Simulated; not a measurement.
All-electron atom: Lv in [Rn] 5f14 6d10 7s2 7p4 (a chosen configuration; the ground configuration is not known). Calculated with a radial shooting solver on a logarithmic mesh with Libxc functionals: scalar-relativistic Kohn-Sham, PBE, spin-polarised, spherical densities, finite nucleus; open shells are filled with parallel spins first (spin-orbit coupling, left out, can overturn this in heavy ions); Fermi nuclear charge, rms radius 6.12 fm (estimated from 0.836 A^(1/3) + 0.57 fm).

Normalised radial functions P(r) = r R(r), r in bohr:

| r | 7s up |
|---|---|
| 0.0008216 | 0.0668 |
| 0.0009642 | 0.0712 |
| 0.001131 | 0.0755 |
| 0.001328 | 0.0795 |
| 0.001558 | 0.0830 |
| 0.001829 | 0.0859 |
| 0.002146 | 0.0879 |
| 0.002518 | 0.0887 |
| 0.002955 | 0.0878 |
| 0.003468 | 0.0850 |
| 0.00407 | 0.0797 |
| 0.004776 | 0.0714 |
| 0.005604 | 0.0598 |
| 0.006577 | 0.0445 |
| 0.007718 | 0.0253 |
| 0.009057 | 0.0024 |
| 0.01063 | -0.0234 |
| 0.01247 | -0.0510 |
| 0.01464 | -0.0781 |
| 0.01718 | -0.1016 |
| 0.02016 | -0.1177 |
| 0.02365 | -0.1219 |
| 0.02776 | -0.1101 |
| 0.03257 | -0.0794 |
| 0.03823 | -0.0300 |
| 0.04486 | 0.0329 |
| 0.05264 | 0.0985 |
| 0.06178 | 0.1502 |
| 0.07192 | 0.1691 |
| 0.0844 | 0.1423 |
| 0.09904 | 0.0639 |
| 0.1162 | -0.0505 |
| 0.1364 | -0.1637 |
| 0.1601 | -0.2261 |
| 0.1878 | -0.1962 |
| 0.2204 | -0.0671 |
| 0.2587 | 0.1175 |
| 0.3035 | 0.2716 |
| 0.3562 | 0.3057 |
| 0.418 | 0.1784 |
| 0.4906 | -0.0690 |
| 0.5757 | -0.3226 |
| 0.6756 | -0.4529 |
| 0.7928 | -0.3826 |
| 0.9303 | -0.1236 |
| 1.092 | 0.2344 |
| 1.281 | 0.5713 |
| 1.503 | 0.7914 |
| 1.764 | 0.8559 |
| 2.07 | 0.7827 |
| 2.43 | 0.6235 |
| 2.851 | 0.4369 |
| 3.346 | 0.2691 |
| 3.927 | 0.1443 |
| 4.608 | 0.0665 |
| 5.407 | 0.0260 |
| 6.346 | 0.0084 |
| 7.447 | 0.0022 |
| 8.739 | 0.0004 |
| 10.26 | 0.0001 |

7s up: eigenvalue -21.753 eV, 6 radial nodes at r = 0.00920, 0.0414, 0.109, 0.234, 0.471, 0.985 bohr, <r> = 1.97 bohr, 90 % of the charge inside 2.82 bohr.

Run time: the run behind this needed 0.49 s of wall time on one thread (processor not recorded).
